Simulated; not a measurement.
Coulomb parameter of the 4d shell of the zirconium ion Zr+ in the model configuration [Kr] 4d1 5s1 5p1, as a second difference U = [E(n + 1) + E(n - 1) - 2 E(n)] / (1)^2 with all orbitals relaxed. "Bare": the charge of the atom changes with n. "Screened": the 5p shell takes up the change at fixed total charge, which measures U(4d,4d) + U(5p,5p) - 2 U(4d,5p). Calculated with a radial shooting solver on a logarithmic mesh with Libxc functionals: scalar-relativistic Kohn-Sham, PBE, spin-unpolarised, spherical densities, finite nucleus; Fermi nuclear charge, rms radius 4.2694 fm. Estimate both.

Answer. U(bare) = 9.378 eV, U(screened by 5p) = 1.868 eV, against the Slater integral F0(4d,4d) = 12.464 eV with frozen orbitals.

Time and hardware: 5 timed runs behind this took 0.14 to 0.16 s of wall time each (median 0.15 s), on one thread (processor not recorded).
